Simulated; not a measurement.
`C[SiH](S)Cl` + H₂Se → `C[SiH](S)[SeH]` + HCl  (ligand exchange at the Si–Cl bond)

Computed with an electronic-structure code on PBE0-D4/def2-TZVP structures; ΔE is electronic, products minus reactants. CBS: MP2 limit from def2 TZ/QZ plus the TZ coupled-cluster correction, frozen cores. This one scheme is used for every species. Functionals use def2-TZVPP. For Se outer-core shells are correlated without core-valence functions, which leaves a few kJ/mol of doubt a bond. Scalar relativity is left out up to krypton. Each species was taken in one conformer, which may not be the lowest.

`C[SiH](S)Cl`:

Cartesian coordinates in Å:
```
C -0.941 0.074 -0.722
Si 0.608 -0.486 0.132
S 1.770 1.136 0.868
Cl 0.061 -1.772 1.648
H -0.692 0.732 -1.557
H -1.586 0.618 -0.029
H -1.496 -0.787 -1.101
H 1.530 -1.222 -0.762
H 0.745 1.708 1.523
```

H₂Se:

```xyz
3

Se   -0.317    0.274    0.541
H    -0.491    0.378   -0.912
H     0.808   -0.652    0.371
```

`C[SiH](S)[SeH]`:

```xyz
10

C     0.529   -1.170   -0.036
Si   -0.366    0.374    0.494
S    -1.687    1.053   -1.048
Se    1.024    2.108    0.976
H     1.213   -1.494    0.752
H     1.104   -0.990   -0.947
H    -0.182   -1.978   -0.231
H    -1.086    0.148    1.773
H    -2.137   -0.178   -1.351
H     1.588    2.127   -0.381
```

HCl:

Z-matrix (Å, degrees):
```
Cl
H 1 1.279
```

Problem. Is it downhill or uphill in electronic energy at CCSD(T)/CBS, and by how much? (Best estimate.)

Solution. The program gave: Uphill: ΔE = +35.5 kJ/mol.

Problem. What do these levels give: PBE-D4, ωB97X-V, PBE0, HF/def2-TZVPP, CCSD/def2-TZVPP, CCSD/CBS(def2)? (An estimate is asked.)

Solution. Computed: PBE-D4 34.4, ωB97X-V 41.4, PBE0 37.9, HF/def2-TZVPP 49.1, CCSD/def2-TZVPP 38.3, CCSD/CBS(def2) 37.0 kJ/mol.

Largest T1 diagnostic among the species: 0.010.

In def2-TZVPP, CCSD(T) changes the Hartree–Fock value by −12.4 kJ/mol (the triples alone add −1.6 kJ/mol) and MP2 changes it by −13.7 kJ/mol. The D4 term adds −4.6 kJ/mol with B3LYP and −2.6 kJ/mol with PBE0; it sums over pairs of atoms, weighted by their polarisabilities, and B3LYP, whose exchange is more repulsive, gets the larger term.

B3LYP here is the variant with VWN-RPA as its local correlation; programs differ in this.

Wall times of runs on species here (2 to 10 atoms): PBE-D4/def2-TZVPP single point (4 runs), 0.25 to 3.4 s each on 2 to 4 threads; PBE0-D4/def2-TZVPP single point (4 runs), 0.2 to 4.5 s each on 2 to 4 threads; PBE0-D4/def2-TZVP vibrational analysis (3 runs), 1.5 s to 2.1 min each on 2 threads; wB97X-V/def2-TZVPP single point (4 runs), 0.6 to 10 s each on 2 to 4 threads; PBE0-D4/def2-TZVP relaxation (4 runs), 0.65 to 40 s each on 2 to 4 threads; CCSD(T)/def2-TZVPP single point (4 runs), 0.25 s to 3 min each on 2 to 4 threads. They ran on AMD EPYC 7R13 or Arm Neoverse V1 (where recorded). Some hosts were shared, and the program was a development build.
